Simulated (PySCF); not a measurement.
**How the electrostatic solvation energy scales with the dielectric constant**

System: H$_{6}$O$_{3}$SSi$_{2}$, singlet, geometry from GFN2-xTB. Level: PBE/6-31G in PySCF. Sums are taken with unrounded values, so a last digit can differ.

IEF-PCM at a fixed geometry gives E(solvent) - E(gas) = -13.05 kcal/mol in methanol (ε = 32.613). Other solvents: dichloromethane (ε = 8.93), toluene (ε = 2.3741).

### Question
Estimate the other solvents by scaling with f(ε) = (ε - 1)/(2ε + 1) (Onsager, for a dipole).

### Answer
f = 0.4774 for methanol; each estimate is -13.05 × f(ε)/0.4774.
| solvent | f(ε) | estimate (kcal/mol) | IEF-PCM run (kcal/mol) |
|---|---|---|---|
| dichloromethane | 0.4205 | -11.50 | -11.39 |
| toluene | 0.2390 | -6.54 | -6.30 |
The scaling leaves out higher multipoles, the cavity's shape and the solute's polarisation. Cavity and dispersion terms are in neither column.
